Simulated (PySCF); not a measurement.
# Simulated absorption spectrum

Compound: C₃H₁₀N₂SSi.
SMILES: `N([C@H](/C=N/[H])C)[SiH2]S`

Theory: TDDFT CAM-B3LYP/def2-SVPD, vertical, gas phase, core orbitals frozen in the response in PySCF 2.14.0, density-fitted response routines. One conformer (not necessarily the lowest) at the GFN2-xTB geometry, without solvent, vibrations or thermal averaging. Torsions of this conformer, `[H]/[N:4]=[CH:3]/[C@H:2]([CH3:1])[NH:5][SiH2:6][SH:7]`: C1–C2–C3–N4 119°, C1–C2–N5–Si6 150°, C2–N5–Si6–S7 -51°, H–S7–Si6–N5 -55°.

Each state is given a Gaussian of 0.3 eV full width at half maximum, with ε(max) = 2.175×10⁸ f / Δν̃ (Δν̃ the width in cm⁻¹). The width is an assumption, not a result. The curve ends short of the highest state used, and states not computed would add to its high-energy end.

```tsv
λ (nm)	ε (L mol⁻¹ cm⁻¹)
186.8	4189
189.1	4275
191.3	3392
193.6	2421
195.9	2180
198.1	2468
200.4	2602
202.6	2216
204.9	1480
207.2	797
209.4	371
211.7	142
214.0	48
216.2	17
218.5	12
220.7	24
223.0	53
225.3	95
227.5	139
229.8	170
232.1	174
234.3	151
236.6	112
238.8	72
241.1	40
243.4	19
245.6	8
247.9	3
250.1	1
252.4	0
```

(1) Locate the maxima and give the states behind the curve.

(2) Coming from long wavelengths, where does ε first pass 100 L mol⁻¹ cm⁻¹?

(3) On this curve, what absorbance would a 10⁻⁵ mol/L sample give at 222 nm over a 1 cm path?

Results:

(1) 231 nm (5.36 eV), ε about 180, made up of S1 (100%); 200 nm (6.20 eV), ε about 2600, made up of S3 (92%); 188 nm (6.59 eV), ε about 4400, made up of S4 (55%), S5 (35%) and S6 (10%) (ε in L mol⁻¹ cm⁻¹; maxima over ε = 5, shares over 10%). The states used: S1 5.36 eV (f 0.0020); S2 6.06 eV (f 0.0030); S3 6.20 eV (f 0.027); S4 6.54 eV (f 0.029); S5 6.64 eV (f 0.018); S6 6.70 eV (f 0.0072); S7 7.13 eV (f 0.0054); S8 7.24 eV (f 0.021).

(2) At about 237 nm (5.23 eV), 0.13 eV below S1.

(3) 222 nm is 5.585 eV, where ε is about 38 L mol⁻¹ cm⁻¹, so A = ε c l ≈ 0.00038 (Beer–Lambert, with the gas-phase spectrum and the assumed width).

The TDDFT CAM-B3LYP/def2-SVPD run behind this (17 atoms in its input) took 2 min of wall time on one thread of Arm Neoverse N1, with a peak memory of 1 GiB. The host was shared with other jobs, which can slow a run.
